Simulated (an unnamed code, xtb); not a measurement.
**Ligand exchange: SnH3Br + C3H9Al → SnH3(CH3) + C2H6AlBr**

Species: SnH3Br `[Br][SnH3]`, singlet; C3H9Al `C[CH2][AlH][CH3]`, singlet; SnH3(CH3), singlet; C2H6AlBr `C[CH2][AlH][Br]`, singlet. The partners trade Br for CH3: Sn–Br and Al–CH3 bonds give way to Sn–CH3 and Al–Br.

Shapes, held fixed at every level: PBE0-D4/def2-TZVP. Flexible molecules stand in one conformer, not always the lowest. Programs: unnamed code, xtb 6.7.1. The zero-point and thermal change to 298 K, harmonic and unscaled (PBE0-D4/def2-TZVP), is +2.6 kJ/mol.

```
               level                   kind  ΔH(298 K) (kJ/mol)  less CCSD(T)/def2-TZVPP
            GFN2-xTB         semi-empirical               -60.1                     -1.3
         HF/def2-SVP           Hartree–Fock               -46.6                    +12.2
       HF/def2-TZVPP           Hartree–Fock               -46.4                    +12.4
    SPW92/def2-TZVPP                    LDA               -50.6                     +8.2
   PBE-D4/def2-TZVPP                    GGA               -47.4                    +11.4
r2SCAN-D4/def2-TZVPP               meta-GGA               -49.1                     +9.7
   B2PLYP/def2-TZVPP          double hybrid               -51.0                     +7.8
     CCSD/def2-TZVPP  coupled cluster or CI               -57.6                     +1.2
  CCSD(T)/def2-TZVPP  coupled cluster or CI               -58.8                      0.0
```

The highest level, CCSD(T)/def2-TZVPP, gives ΔH(298 K) = -58.8 kJ/mol; the levels span -60.1 to -46.4. The column of differences is taken from that level and isn't an error. No measured value is set beside it here. For atoms past krypton def2 sets carry core potentials with scalar relativity. Relativity is left out for Br. Outer-core shells of Br, Sn are correlated, in sets that cover them unevenly.

Timing: PBE0-D4/def2-TZVP vibrational analysis in the unnamed code (4 runs, 5 to 13 atoms), 30 s to 2 min each on 2 to 4 threads. The times give a sense of scale. Some hosts were shared, so the times are rough. The unnamed code was a development build.
